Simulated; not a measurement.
Trial structure: GeCl3(OH), start shape: square planar, trans Cl/Cl, Cl/O.

```xyz
6

Ge     0.0000     0.3090    -0.1465
Cl     2.1373     0.3090    -0.1465
Cl     0.0000     2.4463    -0.1465
Cl    -2.1373     0.3090    -0.1465
O      0.0000    -1.4817    -0.1465
H      0.0000    -1.8917     0.7326
```
Charge 0, spin multiplicity 1.

Level of theory: PBE0/def2-TZVP, restricted as run.

After 15 energy evaluations the energy has fallen by 243.5 kJ/mol and the intended bonds are there, in a shape that is tetrahedral. The end point (Cs): first-order saddle, 101i cm⁻¹. The lowest imaginary mode moves mainly H6. The symmetry of the start probably held the run here.
Pushed off the saddle, the structure relaxes by a further 0.73 kJ/mol and now the bonds are those of the previous point, in a shape that is tetrahedral (now against before: another conformation, Cl–Ge–O–H torsions 60/180° against 0/120°). The end point (Cs): minimum.

Final geometry:
```xyz
6

Ge     0.0613     0.2314    -0.2108
Cl     1.7229     0.3788    -1.5012
Cl     0.0474     1.8474     1.1696
Cl    -1.7490     0.2985    -1.3224
O      0.2257    -1.2961     0.6206
H     -0.4884    -1.4601     1.2444
```

Bonds are judged by distance (1.2 times the sum of covalent radii, 1.32 for bridging hydrogen, 1.5 where pieces are held stiffly; atoms across a flat four-ring of two O, N, S or halogen bridges, and doubly bridged s-block atoms, are not joined).
